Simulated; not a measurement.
Reaction: ICl (SMILES ClI) → Cl (doublet) + I (doublet) (the Cl-I bond breaks)
Each species at its own B3LYP-D3(BJ)/def2-TZVP minimum.

Total energies in hartree. Open shells are spin-unrestricted; no spin-orbit coupling. Cores are frozen in correlated methods (noble-gas shells, and filled d and f shells in the p block). Past Kr the def2 sets carry scalar-relativistic core potentials. Spin-orbit terms, left out, reach several kcal/mol for Br and I, and more for heavier atoms.

```tsv
species	HF/def2-TZVPP	CCSD(T)/def2-TZVPP	HF/def2-QZVPP	CCSD(T)/def2-QZVPP	CCSDT(Q)/def2-TZVPP
1: ICl (SMILES ICl)	-756.16528	-756.53774	-756.18090	-756.59454	-756.53951
2: Cl (doublet)	-459.47685	-459.66464	-459.48954	-459.69535	-459.66548
3: I (doublet)	-296.65857	-296.79430	-296.65973	-296.81374	-296.79495
```

Work out the bond dissociation energy (enthalpy at 298 K, B3LYP-D3(BJ) rigid-rotor harmonic-oscillator terms) in kJ/mol: take Hartree-Fock from def2-QZVPP, extrapolate the CCSD(T) correlation energy as X^-3 (X = 3, 4), and add CCSDT(Q) - CCSD(T) in def2-TZVPP. The further terms named in the bracket sum to +0.00023 hartree. 1 hartree = 2625.5 kJ/mol.


Species 1: correlation (64·(-0.41364) - 27·(-0.37246))/37 = -0.44369; step -0.00177; E1 = -756.18090 + (-0.44369) + (-0.00177) = -756.62636
Species 2: correlation (64·(-0.20581) - 27·(-0.18779))/37 = -0.21896; step -0.00084; E2 = -459.48954 + (-0.21896) + (-0.00084) = -459.70934
Species 3: correlation (64·(-0.15401) - 27·(-0.13573))/37 = -0.16735; step -0.00065; E3 = -296.65973 + (-0.16735) + (-0.00065) = -296.82773
-1·E1 +1·E2 +1·E3 +0.00023 = 0.08952 hartree = 235.0 kJ/mol. From measured enthalpies of formation at 298 K: 50.4 kcal/mol (Active Thermochemical Tables 1.112 (ions: stationary electron), as tabulated in the package chemicals). The calculations leave out spin-orbit terms. The composite differs from it by +24.4 kJ/mol; core and spin-orbit terms are not in it. The gap comes mainly from the missing spin-orbit coupling, which lowers the open-shell atoms, iodine above all, far more than closed-shell ICl, so leaving it out makes the bond too strong.
